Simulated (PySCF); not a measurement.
C2H8AlFO, neutral, multiplicity 1.

```xyz
13

Al     0.2693    -1.2473    -0.1169
H      1.6358    -1.5844     0.6265
H      0.1218    -1.4465    -1.6938
F     -1.1675    -1.4810     0.7566
C      1.3584     1.4631    -0.4890
O      0.2602     0.7217     0.0340
C     -0.9979     1.4031     0.0295
H      1.4779     2.3958     0.0840
H      2.2544     0.8394    -0.3689
H      1.1956     1.6897    -1.5556
H     -1.2877     1.6519    -1.0049
H     -0.9157     2.3194     0.6344
H     -1.7203     0.7082     0.4736
```
Charge 0, spin multiplicity 1.

Geometry optimised at ωB97X-D3(BJ)/def2-SVP. The structure was generated by enumeration; whether it is a known compound was not checked.

Computed with PySCF with PBE0/pcSseg-1. Non-relativistic, no solvent.

Computed absolute GIAO shielding of each atom: isotropic value and principal components (ppm):
```json
[
 {"atom": "Al1", "σ(iso)": "441.0", "σ11": "384.6", "σ22": "425.7", "σ33": "512.7", "span": "128.1"},
 {"atom": "H2", "σ(iso)": "27.3", "σ11": "24.2", "σ22": "25.5", "σ33": "32.4", "span": "8.2"},
 {"atom": "H3", "σ(iso)": "27.4", "σ11": "24.3", "σ22": "25.5", "σ33": "32.3", "span": "8.0"},
 {"atom": "F4", "σ(iso)": "369.0", "σ11": "306.2", "σ22": "392.4", "σ33": "408.2", "span": "102.0"},
 {"atom": "C5", "σ(iso)": "125.0", "σ11": "92.8", "σ22": "98.8", "σ33": "183.6", "span": "90.8"},
 {"atom": "O6", "σ(iso)": "329.3", "σ11": "290.9", "σ22": "335.1", "σ33": "362.0", "span": "71.1"},
 {"atom": "C7", "σ(iso)": "123.3", "σ11": "92.0", "σ22": "95.4", "σ33": "182.4", "span": "90.3"},
 {"atom": "H8", "σ(iso)": "28.0", "σ11": "24.4", "σ22": "25.4", "σ33": "34.1", "span": "9.7"},
 {"atom": "H9", "σ(iso)": "27.2", "σ11": "22.9", "σ22": "25.5", "σ33": "33.0", "span": "10.1"},
 {"atom": "H10", "σ(iso)": "28.0", "σ11": "24.5", "σ22": "25.6", "σ33": "33.9", "span": "9.4"},
 {"atom": "H11", "σ(iso)": "28.1", "σ11": "24.8", "σ22": "25.4", "σ33": "34.1", "span": "9.2"},
 {"atom": "H12", "σ(iso)": "28.0", "σ11": "24.5", "σ22": "25.6", "σ33": "34.0", "span": "9.5"},
 {"atom": "H13", "σ(iso)": "26.3", "σ11": "20.8", "σ22": "27.2", "σ33": "30.8", "span": "10.0"}
]
```
